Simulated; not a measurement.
A set of 12 reactions (ligand exchange), with CCSD(T)/CBS values in kJ/mol:

| reaction | ΔE |
| --- | --- |
| `[F][Ge][Br]` + HBr → `[Br][Ge][Br]` + H–F | -20.6 |
| `N[BH][Al]([Cl])[Cl]` + H₂Se → `[Cl][Al]([Cl])[SeH]` + `BN` | -134.5 |
| `O[SiH](O)N[SiH2]F` + `O[SiH](F)F` → `O[SiH](O)O[SiH](F)F` + `N[SiH2]F` | -58.7 |
| `CC(O)O[SiH3]` + `CO[SiH2]S` → `CO[SiH2]S[SiH3]` + `CC(O)O` | 7.1 |
| `[SiH3][SiH2][SnH3]` + HCl → `Cl[SiH2][SnH3]` + SiH₄ | -78.4 |
| `C[NH][Al]([Cl])[Cl]` + H₂Se → `[Cl][Al]([Cl])[SeH]` + CH₃NH₂ | -25.4 |
| `CN[BH][AlH2]` + `OCF` → `CNBOCF` + `[AlH3]` | -133.4 |
| `O=[CH][GeH2][SiH3]` + NH₃ → `[NH2][GeH2][CH]=O` + SiH₄ | 19.7 |
| `COB(Br)Br` + H–F → `COB(F)Br` + HBr | -59.4 |
| `BN(CC)[SiH2]Cl` + `F[SiH](F)S` → `F[SiH](F)S[SiH2]Cl` + `BNCC` | -15.6 |
| `F[SiH2]O[SiH2]F` + `C#CO` → `C#CO[SiH2]F` + `O[SiH2]F` | 22.1 |
| `C[S][InH2]` + `CC(C)(C)N` → `CC(C)(C)[NH][InH2]` + CH₃SH | 67.0 |

Program: an electronic-structure code. Geometries: PBE0-D4/def2-TZVP. ΔE: electronic, gas phase. CBS: MP2 limit from def2 TZ/QZ plus the TZ coupled-cluster correction, frozen cores. This one scheme is used for every species. DFT in def2-TZVPP. B3LYP here is the variant with VWN-RPA as its local correlation; programs differ in this. def2 core potentials past Kr. For Br, Ge, In, Se, Sn outer-core shells are correlated without core-valence functions, which leaves a few kJ/mol of doubt a bond. Scalar relativity is left out up to krypton. Each species was taken in one conformer, which may not be the lowest.

(1) Give the mean, mean absolute and largest difference (level minus CCSD(T)/CBS, kJ/mol) for: PBE-D4, PBE0-D4, B3LYP-D4, ωB97X-V, B2PLYP, PBE0, B3LYP, HF/def2-TZVPP, SCS-MP2/def2-TZVPP, HF/def2-QZVPP, MP2/def2-QZVPP, SCS-MP2/def2-QZVPP, HF/CBS(def2), MP2/CBS(def2). (Best estimate.)

The largest T1 diagnostic in the set is 0.015, for `O=[CH][GeH2][SiH3]` (customary mark 0.02).

CCSD(T)/CBS is a level of theory with its own doubt, and the functionals carry their triple-zeta basis error, so these figures describe this set and don't rank the functionals.

Answers

(1) The calculation gave: 
```csv
level,mean,mean absolute,largest
PBE-D4,3.1,8.4,13.9
PBE0-D4,1.4,6.7,11.6
B3LYP-D4,0.2,4.3,-12.6
ωB97X-V,0.7,4.9,15.2
B2PLYP,-0.6,5.1,-12.9
PBE0,1.4,6.7,15.4
B3LYP,0.3,6.9,-20.2
HF/def2-TZVPP,-4.8,15.3,-32.6
SCS-MP2/def2-TZVPP,-1.4,5.2,-12.6
HF/def2-QZVPP,-4.7,16.2,-33.5
MP2/def2-QZVPP,-2.2,3.7,-9.6
SCS-MP2/def2-QZVPP,-1.9,4.4,-10.5
HF/CBS(def2),-4.6,16.3,-33.7
MP2/CBS(def2),-2.7,4.6,-11.6
```

Wall times of runs on species here (2 to 18 atoms): PBE-D4/def2-TZVPP single point (43 runs), 0.2 to 14 s each on 2 to 4 threads, plus one NVIDIA H100 GPU for 4 of the runs; wB97X-V/def2-TZVPP single point (43 runs), 0.4 to 36 s each on 2 to 4 threads, plus one NVIDIA H100 GPU for 4 of the runs; PBE0-D4/def2-TZVP relaxation (43 runs), 0.65 s to 2.6 min each on 2 to 4 threads, plus one NVIDIA H100 GPU for 5 of the runs; PBE0-D4/def2-TZVP vibrational analysis (36 runs), 1.2 s to 5.1 min each on 2 to 4 threads, plus one NVIDIA H100 GPU for 2 of the runs. They ran on various AMD EPYC, Arm Neoverse and Intel Xeon processors (where recorded). Some hosts and some GPUs were shared, so the times are rough. The program was a development build.
